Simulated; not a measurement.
Question: The table gives one normalised radial function P(r) = r R(r) (large component) of Sg4+ in [Rn] 5f14 6d2 (r in bohr). All-electron calculation, Dirac Kohn-Sham, PBE, spin-unpolarised, spherical densities, point nucleus; open shells fill j = l - 1/2 first. Program: a radial shooting solver on a logarithmic mesh with Libxc functionals.

r           P
0.001382   0.0001
0.001622   0.0002
0.001888   0.0002
0.002198   0.0003
0.002559   0.0004
0.002979   0.0006
0.003495   0.0009
0.004069   0.0012
0.004737   0.0017
0.005515   0.0024
0.006472   0.0035
0.007534   0.0049
0.008771   0.0069
0.01021    0.0097
0.01189    0.0135
0.01395    0.0191
0.01624    0.0264
0.01891    0.0361
0.02201    0.0488
0.02562    0.0649
0.03007    0.0857
0.035      0.1090
0.04075    0.1346
0.04744    0.1602
0.05523    0.1820
0.06481    0.1949
0.07545    0.1906
0.08783    0.1634
0.1023     0.1090
0.119      0.0278
0.1397    -0.0767
0.1626    -0.1753
0.1893    -0.2469
0.2204    -0.2647
0.2566    -0.2102
0.3011    -0.0758
0.3505     0.0983
0.4081     0.2691
0.4751     0.3810
0.553      0.3891
0.649      0.2692
0.7555     0.0544
0.8796    -0.2110
1.024     -0.4722
1.202     -0.6907
1.399     -0.8129
1.629     -0.8411
1.896     -0.7827
2.207     -0.6599
2.59      -0.4949
3.015     -0.3368
3.51      -0.2023
4.086     -0.1050
4.757     -0.0459
5.583     -0.0156
6.499     -0.0044
7.566     -0.0010

Which n and l does it have? It may be an empty orbital.

Answer: n = 6, l = 2: the number of nodes gives n - l - 1 = 3, the rise at small r points to l (for j = l - 1/2 the large component starts as r^gamma with gamma = sqrt(l^2 - (Z/c)^2) = 1.84 and the r^(l+1) term takes over further out; the orbital of l - 1 with the same j starts with the same power, but with a larger coefficient, and does not steepen), and the extent must fit the shell. The curve is that of 6d3/2; the two j differ most near the nucleus, where j = l - 1/2 has the larger amplitude, and in heavy atoms j = l - 1/2 is also the more compact. 6d3/2: eigenvalue -41.046 eV, 3 radial nodes at r = 0.124, 0.323, 0.781 bohr, <r> = 1.84 bohr, 90 % of the charge inside 2.71 bohr.

Cost: the run behind this needed 0.31 s of wall time on one thread (processor not recorded).
